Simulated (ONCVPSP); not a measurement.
## thorium (Th), ONCV: configuration errors across variants

ONCVPSP 4.0.1 input, shortened (lines: element, Z, core and valence counts, functional; n l f; lmax; l rc ep ncon nbas qcut; lloc lpopt rc5 dvloc0; l nproj debl; icmod fcfact rcfact), PBE, scalar-relativistic:

```
  Th 90.00   13    4        4      upf
    1    0    2.00
    2    0    2.00
    2    1    6.00
    3    0    2.00
    3    1    6.00
    3    2   10.00
    4    0    2.00
    4    1    6.00
    4    2   10.00
    4    3   14.00
    5    0    2.00
    5    1    6.00
    5    2   10.00
    6    0    2.00
    6    1    6.00
    6    2    2.00
    7    0    1.00
    3
    0    2.70    0.00    4    7    4.40
    1    2.10    0.00    3    8    4.40
    2    2.60    0.00    4    9    3.30
    3    2.90    0.20    4    8    4.30
    4    5    2.05   -1.00
    0    2    2.30
    1    2    1.80
    2    2    3.70
    3    3    2.50
    3    4.75    1.40
```

In the f channel the program set the typed energies aside and used -0.360, 2.140, 4.640 Ha.

All-electron excitation energies from the reference (eV): (1) 6s2 6p6 6d2 7s2 -6.886; (2) 6s2 6p6 6d2 7s0 12.183; (3) 6s2 6p6 6d1 7s0 31.001; (4) 6s2 6p6 6d3 7s0 0.913.

1 further variants failed, have other tests or too few solved ones, and are left out.

Errors AE − PS in meV (a dash: test not solved or not reliable):

```tsv
change	(1)	(2)	(3)	(4)	bound ghosts	GHOST(+) flags above zero
base	-0.4	-9.2	-10.0	-16	none	p
s: qcut 5.8; p: qcut 5.8; d: qcut 4.4; f: qcut 5.7	+0.3	-7.6	-9.0	-13	none	s
p: ncon 5, nbas 10	-0.5	-9.5	-11	-16	none	none
f: rc 2.66	-0.4	-9.2	-10.0	-16	none	p
p: debl 1.7	-0.4	-9.2	-10.0	-16	none	p
local potential polynomial inside 2.05 bohr (lpopt 5, dvloc0 1.5 Ha)	-0.5	-9.3	-10	-16	none	s
```

Task: Give the same row for: core correction Teter function, fcfact 4.75, rcfact 1.44.

Result: -0.7, -10, -15, -17; bound ghosts: none; GHOST(+) flags above zero: p.

Cost: 7 timed runs behind this needed 4.9 to 5.5 s of wall time each (median 5 s), on one thread (processor not recorded).
